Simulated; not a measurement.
Reaction (ligand exchange at the In–C bond): `N[CH]([SiH3])[InH2]` + `N=C(O)O` → `N=C(O)[O][InH2]` + `NC[SiH3]`

Calculated with an electronic-structure code (gas phase, PBE0-D4/def2-TZVP geometries, no zero-point term in ΔE). CCSD(T)/CBS adds triple-zeta CCSD(T) − MP2 to the extrapolated MP2 energy (def2 sets, frozen cores). Functionals use def2-TZVPP. def2 core potentials past Kr. For In outer-core shells are correlated without core-valence functions, which leaves a few kJ/mol of doubt a bond. One conformer a species, not always the lowest.

`N[CH]([SiH3])[InH2]`:

```xyz
12

N     0.917   -0.772   -1.241
C    -0.060   -0.559   -0.173
Si   -1.316    0.732   -0.672
In    0.747   -0.076    1.818
H     1.415    0.083   -1.458
H     1.619   -1.456   -0.985
H    -0.638   -1.482   -0.032
H    -2.025    0.405   -1.940
H    -0.629    2.045   -0.864
H    -2.309    0.892    0.427
H    -0.162   -0.125    3.289
H     2.440    0.313    1.829
```

`N=C(O)O`:

Cartesian coordinates in Å:
```
N -0.977 -0.576 -0.016
C 0.172 -0.050 0.015
O 1.275 -0.785 0.141
O 0.536 1.237 -0.063
H -1.727 0.097 -0.116
H 0.975 -1.700 0.194
H -0.253 1.778 -0.155
```

`N=C(O)[O][InH2]`:

Z-matrix (Å, degrees):
```
C
O 1 1.344
O 1 1.316 2 109.8
N 1 1.274 2 119.0 3 180.0
H 2 0.965 1 105.2 3 -179.9
In 3 2.022 1 126.7 2 -179.0
H 4 1.013 1 112.5 2 -180.0
H 6 1.696 3 106.7 1 -179.9
H 6 1.702 3 114.0 1 0.1
```

`NC[SiH3]`:

```xyz
10

N    -1.201    0.871   -0.299
C    -0.573   -0.419   -0.042
Si    1.298   -0.224    0.042
H    -1.019    1.518    0.458
H    -2.206    0.782   -0.379
H    -0.788   -1.089   -0.882
H    -0.928   -0.938    0.863
H     1.642    0.805    1.064
H     1.849    0.207   -1.268
H     1.928   -1.513    0.441
```

| level | ΔE (kJ/mol) |
| --- | --- |
| revPBE-D4 | -76.5 |
| r2SCAN-D4 | -84.0 |
| B2PLYP | -90.2 |
| CAM-B3LYP | -94.6 |
| MP2/def2-TZVPP | -81.6 |
| SCS-MP2/def2-TZVPP | -87.3 |
| MP2/CBS(def2) | -83.9 |
| CCSD/CBS(def2) | -89.3 |

What does CCSD(T)/CBS give? (Best estimate.)

Computed: -86.9 kJ/mol. The listed levels differ from it by 10.4, 2.9, -3.3, -7.7, 5.3, -0.4, 3.0, -2.4 kJ/mol.

Largest T1 diagnostic among the species: 0.016.

In def2-TZVPP, CCSD(T) changes the Hartree–Fock value by +22.2 kJ/mol (the triples alone add +2.4 kJ/mol) and MP2 changes it by +25.2 kJ/mol. Leaving LDA and LC-ωPBE aside and taking each functional with its dispersion term where it has one, the values, not all of them listed here, spread over 17.6 kJ/mol, from CAM-B3LYP-D4 to PBE-D4. LDA lies +7.1 kJ/mol from PBE without D4.

CCSD(T)/CBS has its own doubt, a few kJ/mol and more with outer-core shells, so smaller differences from it don't rank the levels.

Wall times of runs on species here (7 to 12 atoms): revPBE-D4/def2-TZVPP single point (4 runs), 1.2 to 3.2 s each on 2 to 4 threads; PBE0-D4/def2-TZVPP single point (4 runs), 1.5 to 3.7 s each on 2 to 4 threads; CAM-B3LYP-D4/def2-TZVPP single point (4 runs), 1.7 to 4.3 s each on 2 to 4 threads; B3LYP-D4/def2-TZVPP single point (4 runs), 1.9 to 6 s each on 2 to 4 threads; PBE0-D4/def2-TZVP relaxation (4 runs), 9.5 to 38 s each on 2 to 4 threads, plus one NVIDIA H100 GPU for one of the runs; PBE0-D4/def2-TZVP vibrational analysis (4 runs), 47 s to 2.8 min each on 2 to 4 threads, plus one NVIDIA H100 GPU for one of the runs. They ran on AMD EPYC 7R13 or Arm Neoverse V2. The hosts and some GPUs were shared, and the program was a development build.
